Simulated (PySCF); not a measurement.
Computed properties of Al(H)2(OH)(HOMe) (CH7AlO2), SMILES OC.[AlH2][OH] (of its parts, which are bonded in the computed structure), neutral, multiplicity 1

Al(H)2(OH)(HOMe) (CH₇AlO₂), SMILES CO.[OH][AlH2] (of its parts, which are bonded in the computed structure), neutral, multiplicity 1. The structure is a stationary point at B3LYP-D3(BJ)/def2-SVP. The structure was generated by enumeration; whether it is a known compound was not checked. One conformer was computed; it need not be the lowest. All values are computed for the isolated molecule unless a solvent is named; none is compared with measurement here.

**Structure.** All 27 harmonic modes at B3LYP-D3(BJ)/def2-SVP (PySCF) are real, so it is a minimum.

**Vibrations.** The strongest infrared lines (harmonic, unscaled, degenerate partners summed) lie at 1870 cm⁻¹ (372 km/mol, H 95 %), 736 cm⁻¹ (247 km/mol, H 67 %, O 24 %, Al 9 %), 830 cm⁻¹ (246 km/mol, H 63 %, Al 24 %, O 12 %). The softest mode is at 57 cm⁻¹ and the zero-point energy is 50.8 kcal/mol.

**Electronic structure.** PBE0/def2-TZVP (PySCF) places the frontier levels at -7.16 and -0.03 eV, a gap of 7.13 eV, and gives a dipole moment of 4.25 D and a mean polarisability of 49.7 bohr³. PBE/def2-TZVP (PySCF) at the same geometry gives -5.83 and -0.93 eV, so its gap is 2.23 eV narrower. An orbital gap is neither the optical nor the fundamental gap.

**Excitations.** TDA-B3LYP/def2-SVPD (PySCF) has S1 at 5.55 eV (223 nm, f = 0.008, weak); the most intense of the 10 singlets computed lies at 7.57 eV (f = 0.10). T1 (TDA) is at 5.38 eV, 0.17 eV under S1. TDA-PBE/def2-SVPD (PySCF) puts S1 at 4.81 eV. No vertical singlet excitation falls in the visible range (under 3.1 eV).

**NMR.** GIAO shifts at HF/pcSseg-1 (PySCF) (non-relativistic, atoms alike by connectivity averaged): ¹³C at 52.3 ppm against TMS; ¹H from 1.2 to 4.4 ppm against TMS.
